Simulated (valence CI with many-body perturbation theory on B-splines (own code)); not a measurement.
Fr⁴⁶⁺: E2, M1 decay

Method: relativistic CI+MBPT: five valence electrons over a frozen Dirac-Fock core [Kr], radial functions for each j: 7 s, 7 p, 8 d, 6 f, 4 g, 1 h, with the one-electron correlation potential Σ1, the two-electron term Σ2, the three-electron term Σ3, Breit, model QED; selected CI, second order for the rest (own B-spline code, finite nucleus).

The last digits are not significant, and no measured levels were compared; by estimate large intervals hold to a few tenths of a per cent, small ones and those within an open d or f shell to about a per cent. The list stops below the first excitations out of the core. Only levels of the ground parity were solved; by the run's estimate the other parity begins above the list, which can be wrong where configurations are misplaced.

Lines 51 to 100 of 120 in falling wavelength, among levels below 1348100 cm⁻¹, chosen from the decays that carry over 1 % of a level's rate. Wavelengths and rates use the calculated energies. Electric multipoles are in the length gauge, E1 and E2 with the static RPA response of the core. S is in atomic units (e²a₀⁴ for E2 and M2, e²a₀⁶ for E3), for M1 in squared Bohr magnetons. Weak lines are less certain than strong ones. Lines between different terms over intervals too small for the method are left out, as are lines whose strength nearly cancels. The highest levels of a list are the least certain.

Levels are named by their leading jj configuration (3d3/2^4 stands for four electrons in 3d with j = 3/2), which in mixed levels can hold well under half, so a name can repeat and another be missing. Letters in brackets count levels of one name in rising energy.

```tsv
λ vac (nm)	Upper	Lower	Type	A (s⁻¹)	S (a.u.)
29.56	(4d3/2 4d5/2^4) J=7/2 [a]	(4d3/2^2 4d5/2^3) J=5/2 [b]	M1	2.60e+05	1.99e+00
29.47	(4d3/2 4d5/2^4) J=5/2 [a]	(4d3/2^2 4d5/2^3) J=7/2 [a]	M1	3.79e+05	2.16e+00
29.40	(4d3/2 4d5/2^4) J=9/2	(4d3/2^2 4d5/2^3) J=7/2 [b]	M1	1.55e+05	1.46e+00
29.33	(4d3/2^2 4d5/2^3) J=13/2	(4d3/2^3 4d5/2^2) J=11/2	M1	1.19e+05	1.56e+00
29.31	(4d3/2^2 4d5/2^3) J=1/2 [a]	(4d3/2^3 4d5/2^2) J=3/2 [a]	M1	7.42e+05	1.39e+00
29.31	(4d3/2^2 4d5/2^3) J=3/2 [b]	(4d3/2^3 4d5/2^2) J=1/2	M1	5.58e+04	2.08e-01
29.19	(4d3/2^3 4d5/2^2) J=3/2 [a]	(4d3/2^4 4d5/2) J=5/2	M1	7.90e+05	2.91e+00
28.75	(4d3/2 4d5/2^4) J=9/2	(4d3/2^2 4d5/2^3) J=9/2 [b]	M1	4.77e+05	4.20e+00
28.72	(4d3/2 4d5/2^4) J=3/2 [a]	(4d3/2^2 4d5/2^3) J=5/2 [b]	M1	2.29e+05	8.04e-01
28.65	(4d3/2^2 4d5/2^3) J=7/2 [b]	(4d3/2^3 4d5/2^2) J=5/2 [b]	M1	1.62e+04	1.13e-01
28.61	(4d3/2^2 4d5/2^3) J=3/2 [a]	(4d3/2^3 4d5/2^2) J=3/2 [a]	M1	7.20e+05	2.50e+00
28.54	(4d3/2 4d5/2^4) J=5/2 [b]	(4d3/2^2 4d5/2^3) J=3/2 [b]	M1	2.74e+05	1.42e+00
28.45	(4d3/2 4d5/2^4) J=5/2 [b]	(4d3/2^2 4d5/2^3) J=5/2 [c]	M1	5.74e+04	2.94e-01
28.45	(4d3/2 4d5/2^4) J=3/2 [a]	(4d3/2^2 4d5/2^3) J=3/2 [a]	M1	8.11e+05	2.77e+00
28.34	(4d3/2^2 4d5/2^3) J=5/2 [b]	(4d3/2^3 4d5/2^2) J=3/2 [a]	M1	1.20e+05	6.08e-01
28.20	(4d3/2^2 4d5/2^3) J=5/2 [c]	(4d3/2^3 4d5/2^2) J=5/2 [b]	M1	2.73e+04	1.36e-01
28.15	(4d3/2^2 4d5/2^3) J=9/2 [b]	(4d3/2^3 4d5/2^2) J=9/2	M1	5.52e+05	4.56e+00
28.12	(4d3/2^2 4d5/2^3) J=3/2 [b]	(4d3/2^3 4d5/2^2) J=5/2 [b]	M1	2.16e+05	7.12e-01
28.02	(4d3/2 4d5/2^4) J=5/2 [b]	(4d3/2^2 4d5/2^3) J=7/2 [b]	M1	1.98e+04	9.68e-02
28.00	(4d3/2 4d5/2^4) J=11/2	(4d3/2^2 4d5/2^3) J=13/2	M1	1.76e+05	1.72e+00
27.84	(4d3/2^2 4d5/2^3) J=5/2 [b]	(4d3/2^3 4d5/2^2) J=7/2 [a]	M1	2.81e+05	1.35e+00
27.79	(4d3/2 4d5/2^4) J=3/2 [a]	(4d3/2^2 4d5/2^3) J=1/2 [a]	M1	5.79e+05	1.84e+00
27.55	(4d3/2^2 4d5/2^3) J=7/2 [b]	(4d3/2^3 4d5/2^2) J=9/2	M1	1.65e+05	1.02e+00
27.44	(4d3/2^3 4d5/2^2) J=9/2	(4d3/2^4 4d5/2) J=5/2	E2	2.60e+02	3.61e-03
27.43	(4d3/2 4d5/2^4) J=7/2 [a]	(4d3/2^2 4d5/2^3) J=9/2 [a]	M1	5.32e+05	3.25e+00
27.40	(4d3/2^2 4d5/2^3) J=1/2 [b]	(4d3/2^3 4d5/2^2) J=1/2	M1	3.50e+05	5.34e-01
27.27	(4d3/2^2 4d5/2^3) J=7/2 [c]	(4d3/2^3 4d5/2^2) J=7/2 [b]	M1	2.09e+05	1.26e+00
27.25	(4d3/2^2 4d5/2^3) J=7/2 [a]	(4d3/2^3 4d5/2^2) J=5/2 [a]	M1	2.20e+05	1.32e+00
26.76	(4d3/2^2 4d5/2^3) J=9/2 [b]	(4d3/2^3 4d5/2^2) J=11/2	M1	1.82e+05	1.29e+00
26.69	(4d3/2 4d5/2^4) J=5/2 [a]	(4d3/2^2 4d5/2^3) J=5/2 [a]	M1	1.78e+06	7.53e+00
26.67	(4d3/2 4d5/2^4) J=11/2	(4d3/2^2 4d5/2^3) J=9/2 [a]	M1	2.27e+05	1.92e+00
26.58	(4d3/2 4d5/2^4) J=7/2 [a]	(4d3/2^2 4d5/2^3) J=7/2 [a]	M1	4.54e+05	2.53e+00
26.43	(4d3/2^3 4d5/2^2) J=5/2 [b]	(4d3/2^4 4d5/2) J=5/2	M1	9.85e+03	4.05e-02
26.43	(4d3/2^3 4d5/2^2) J=5/2 [b]	(4d3/2^4 4d5/2) J=5/2	E2	1.23e+03	8.52e-03
26.27	(4d3/2 4d5/2^4) J=11/2	(4d3/2^2 4d5/2^3) J=11/2	M1	7.29e+05	5.87e+00
26.11	(4d3/2^2 4d5/2^3) J=7/2 [c]	(4d3/2^3 4d5/2^2) J=5/2 [b]	M1	9.49e+04	5.01e-01
26.08	(4d3/2^2 4d5/2^3) J=9/2 [b]	(4d3/2^3 4d5/2^2) J=7/2 [a]	M1	1.49e+05	9.79e-01
26.03	(4d3/2^2 4d5/2^3) J=3/2 [c]	(4d3/2^3 4d5/2^2) J=3/2 [b]	M1	1.35e+05	3.54e-01
25.71	(4d3/2 4d5/2^4) J=5/2 [b]	(4d3/2^2 4d5/2^3) J=5/2 [b]	M1	3.68e+05	1.39e+00
25.62	(4d3/2^2 4d5/2^3) J=5/2 [c]	(4d3/2^3 4d5/2^2) J=3/2 [a]	M1	1.58e+05	5.90e-01
25.57	(4d3/2^2 4d5/2^3) J=7/2 [b]	(4d3/2^3 4d5/2^2) J=7/2 [a]	M1	1.18e+04	5.83e-02
25.55	(4d3/2^2 4d5/2^3) J=3/2 [b]	(4d3/2^3 4d5/2^2) J=3/2 [a]	M1	1.06e+05	2.62e-01
25.50	(4d3/2 4d5/2^4) J=5/2 [b]	(4d3/2^2 4d5/2^3) J=3/2 [a]	M1	1.19e+05	4.38e-01
25.46	(4d3/2^3 4d5/2^2) J=1/2	(4d3/2^4 4d5/2) J=5/2	E2	8.51e+02	1.63e-03
25.34	(4d3/2^3 4d5/2^2) J=7/2 [b]	(4d3/2^4 4d5/2) J=5/2	M1	1.71e+04	8.26e-02
25.21	(4d3/2^2 4d5/2^3) J=5/2 [c]	(4d3/2^3 4d5/2^2) J=7/2 [a]	M1	3.35e+05	1.20e+00
25.20	(4d3/2^2 4d5/2^3) J=7/2 [c]	(4d3/2^3 4d5/2^2) J=9/2	M1	2.07e+05	9.84e-01
25.10	(4d3/2 4d5/2^4) J=9/2	(4d3/2^2 4d5/2^3) J=9/2 [a]	M1	1.63e+04	9.55e-02
25.03	(4d3/2^2 4d5/2^3) J=9/2 [c]	(4d3/2^3 4d5/2^2) J=7/2 [b]	M1	2.21e+05	1.29e+00
24.90	(4d3/2^2 4d5/2^3) J=3/2 [a]	(4d3/2^3 4d5/2^2) J=5/2 [a]	M1	4.14e+05	9.48e-01
```

Timing: the calculation behind this took 3.9 min on one thread of Arm Neoverse V2. The host was shared with other jobs.
